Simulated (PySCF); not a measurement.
# TDDFT excited states: C2H5PSi

Species: C₂H₅PSi.
SMILES: `C#C[SiH2]P`

Method: PySCF, TDDFT CAM-B3LYP/def2-SVPD, vertical, gas phase, core orbitals frozen in the response. Geometry: PBE0-D3(BJ)/def2-SVP, one conformer, isolated molecule. Torsions of this conformer, `[CH:1]#[C:2][SiH2:3][PH2:4]`: H–P4–Si3–C2 -46°, H–P4–Si3–C2 48°.

**Question.** What does the calculation give for the low-lying excited states?

**Answer.** 

```json
{"state": "S1", "E (eV)": "5.86", "ν̃ (cm⁻¹)": "47250", "f": "0.0004", "|μ| (D)": "0.13", "symmetry": "–", "main configurations (H = HOMO, L = LUMO)": "H→L+1 (32%), H-1→L (32%), H-2→L+1 (20%)"}
{"state": "S2", "E (eV)": "6.07", "ν̃ (cm⁻¹)": "48970", "f": "0.063", "|μ| (D)": "1.65", "symmetry": "A′", "main configurations (H = HOMO, L = LUMO)": "H→L (42%), H-1→L+1 (33%), H-2→L (12%)"}
{"state": "S3", "E (eV)": "6.09", "ν̃ (cm⁻¹)": "49150", "f": "0.0027", "|μ| (D)": "0.34", "symmetry": "A″", "main configurations (H = HOMO, L = LUMO)": "H-1→L (53%), H→L+1 (23%), H-2→L+1 (10%)"}
{"state": "S4", "E (eV)": "6.69", "ν̃ (cm⁻¹)": "53920", "f": "0.012", "|μ| (D)": "0.68", "symmetry": "A″", "main configurations (H = HOMO, L = LUMO)": "H→L+3 (92%)"}
{"state": "S5", "E (eV)": "6.72", "ν̃ (cm⁻¹)": "54210", "f": "0.058", "|μ| (D)": "1.50", "symmetry": "A′", "main configurations (H = HOMO, L = LUMO)": "H→L+2 (70%)"}
{"state": "S6", "E (eV)": "6.90", "ν̃ (cm⁻¹)": "55690", "f": "0.257", "|μ| (D)": "3.13", "symmetry": "A′", "main configurations (H = HOMO, L = LUMO)": "H→L (39%), H-2→L (22%), H→L+2 (12%)"}
{"state": "S7", "E (eV)": "7.39", "ν̃ (cm⁻¹)": "59590", "f": "0.0065", "|μ| (D)": "0.48", "symmetry": "A″", "main configurations (H = HOMO, L = LUMO)": "H-2→L+1 (40%), H→L+1 (36%), H-3→L+1 (10%)"}
{"state": "S8", "E (eV)": "7.42", "ν̃ (cm⁻¹)": "59850", "f": "0.019", "|μ| (D)": "0.83", "symmetry": "A′", "main configurations (H = HOMO, L = LUMO)": "H→L+4 (77%)"}
{"state": "S9", "E (eV)": "7.83", "ν̃ (cm⁻¹)": "63180", "f": "0.0057", "|μ| (D)": "0.44", "symmetry": "A″", "main configurations (H = HOMO, L = LUMO)": "H-1→L+2 (83%)"}
{"state": "S10", "E (eV)": "7.87", "ν̃ (cm⁻¹)": "63510", "f": "0.027", "|μ| (D)": "0.95", "symmetry": "A′", "main configurations (H = HOMO, L = LUMO)": "H-2→L+2 (39%), H→L+6 (26%)"}
```

Triplets, Tamm–Dancoff:

| state | E (eV) | λ (nm) | main configurations (H = HOMO, L = LUMO) |
| --- | --- | --- | --- |
| T1 | 4.80 | 258.4 | H→L (33%), H-1→L+1 (25%), H-2→L (19%) |
| T2 | 5.24 | 236.5 | H-1→L+1 (55%), H→L (23%) |
| T3 | 5.29 | 234.5 | H-1→L (36%), H→L+1 (24%), H-2→L+1 (19%) |
| T4 | 5.72 | 216.9 | H→L+2 (35%), H-2→L (20%), H→L+8 (11%) |

The lowest singlet comes at 212 nm (565 kJ/mol) in the ultraviolet; it is dark (f under 0.0005); its leading configuration is HOMO→LUMO+1 (32%). The strongest level in the table is S6 at 6.90 eV (180 nm, f = 0.257). Löwdin shares by element: HOMO phosphorus 54%, carbon 24%, silicon 9%; LUMO carbon 45%, phosphorus 20%, silicon 20% (atoms not listed hold the other 15%). Of the 10 states listed, 6 reach f = 0.01 and 1 stays under 0.0005. Orbital energies (eV): HOMO-3 -10.78, HOMO-2 -9.99, HOMO-1 -9.67, HOMO -8.77, LUMO 0.60, LUMO+1 0.94, LUMO+2 0.96. The listed states span 2.02 eV, and the widest gap between neighbours is 0.59 eV (S3 to S4). The vertical ionisation energy (ΔSCF) is 9.61 eV, 1.74 eV above S10. Symmetry labels in Cs follow from the direction of the transition dipole and are given only for states with f of 0.002 or more. The window holds the lowest 10 singlets.

The run took 25 s on an x86-64 server with one thread, shared host.
